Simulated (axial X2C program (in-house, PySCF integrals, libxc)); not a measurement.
Estimating the spin–orbit splitting of the π levels of HAt

Computed with an in-house relativistic program for diatomic molecules. Spin-free means the one-electron spin-free X2C Hamiltonian; two-component (2c) means X2C with spin–orbit coupling and atomic mean-field two-electron Coulomb and Gaunt terms, so the difference of the two also holds small scalar two-electron terms. Basis: At dyall-cv3z [12s14p10d5f1g], H dyall-v3z [6s2p1d] (cores contracted in-house); Gaussian nuclei, density fitting, unrestricted open shells. Masses: At 209.987 u, H 1.008 u.

Hartree–Fock at 1.730 Å, closed shell. Valence p splittings ε(p3/2) − ε(p1/2) of spherical Dirac–Hartree–Fock atoms with fractionally filled p shells: At 6p 3.442 eV.

```
filled π level (eV), spin-free  At p share  H p share
                         -9.97        0.97       0.02
```

Problem. In first order a p shell splits by 3ζ/2 and a π orbital by ζ. Estimate the splitting of each π level from the shares.

Solution. level -9.97 eV: (2/3) × (0.97 × 3.442) = 2.24 eV.

The two-component Hartree–Fock calculation gives:

```
ε(ω = 1/2) (eV)  σ share of it  ε(ω = 3/2) (eV)  splitting (eV)  estimate (eV)
        -10.859           0.20           -8.947            1.91           2.24
```

The estimate leaves out the mixing of π1/2 with σ1/2 levels, which pushes the ω = 1/2 spinor up or down, the d and f parts of the orbital, small shares of the strongly split outer-core p shell of a metal, the Gaunt term (absent from the atomic values), and the change of the atomic p orbitals with charge; Löwdin shares depend on the basis.

Cost: 3 timed runs behind this (inputs of 2 atoms) took 1.2 to 16 s of wall time each, on one thread of Arm Neoverse V1. The hosts were shared with other jobs, which can slow a run.
